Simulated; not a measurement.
Computed with an electronic-structure code on PBE0-D4/def2-TZVP structures; ΔE is electronic, products minus reactants. CCSD(T)/CBS adds triple-zeta CCSD(T) − MP2 to the extrapolated MP2 energy (def2 sets, frozen cores). This one scheme is used for every species. Each species was taken in one conformer, which may not be the lowest.

`OBCO` + `NCN` → `NCNCO` + `BO`  (substitution at a C–B bond)

`OBCO`:

Cartesian coordinates in Å:
```
O 1.322 -0.707 -0.373
B 0.092 -0.756 0.199
C -0.753 0.556 0.164
O -0.144 1.665 -0.464
H 1.813 -1.530 -0.334
H -0.312 -1.769 0.703
H -1.716 0.334 -0.324
H -1.026 0.819 1.199
H 0.724 1.388 -0.769
```

`NCN`:

Cartesian coordinates in Å:
```
N 0.883 1.006 0.085
C 0.366 -0.337 0.135
N -0.969 -0.472 -0.437
H 0.750 1.383 -0.847
H 0.382 1.609 0.725
H 0.434 -0.671 1.180
H 1.028 -0.985 -0.448
H -1.205 -1.448 -0.579
H -1.669 -0.085 0.186
```

`NCNCO`:

```xyz
13

N     0.562    1.362    0.832
C    -0.426    1.062   -0.195
N    -0.982   -0.261   -0.081
C    -0.171   -1.332   -0.549
O     1.125   -1.457    0.034
H     0.767    2.354    0.851
H     1.422    0.863    0.638
H    -0.040    1.148   -1.222
H    -1.236    1.790   -0.094
H    -1.330   -0.422    0.856
H     0.028   -1.187   -1.614
H    -0.732   -2.266   -0.426
H     1.014   -1.653    0.969
```

`BO`:

Cartesian coordinates in Å:
```
B -0.098 0.154 -0.379
O 0.714 -0.307 0.592
H 0.420 0.481 -1.406
H -1.285 0.228 -0.202
H 0.249 -0.555 1.395
```

| level | ΔE (kJ/mol) |
| --- | --- |
| MP2/def2-TZVPP | 28.9 |
| HF/CBS(def2) | 32.8 |

**Question.** What does CCSD(T)/CBS give? (Best estimate.)

**Answer.** Computed: +33.7 kJ/mol. The listed levels differ from it by -4.8, -0.9 kJ/mol.

Largest T1 diagnostic among the species: 0.014.

The D4 term adds −4.7 kJ/mol with B3LYP and −2.8 kJ/mol with PBE0; it sums over pairs of atoms, weighted by their polarisabilities, and B3LYP, whose exchange is more repulsive, gets the larger term.

B3LYP here is the variant with VWN-RPA as its local correlation; programs differ in this.

CCSD(T)/CBS has its own doubt, a few kJ/mol and more with outer-core shells, so smaller differences from it don't rank the levels.

Wall-clock times of runs on species here (5 to 13 atoms): PBE0-D4/def2-TZVPP single point (4 runs), 0.65 to 4.5 s each on 2 to 4 threads; PBE0-D4/def2-TZVP relaxation (4 runs), 3.9 to 49 s each on 2 to 4 threads; CCSD(T)/def2-TZVPP single point (4 runs), 2.5 s to 6.1 min each on 2 to 4 threads; PBE0-D4/def2-TZVP vibrational analysis (3 runs), 13 to 75 s each on 2 threads. They ran on various Arm Neoverse processors (where recorded). Some hosts were shared, so the times are rough. The program was a development build.
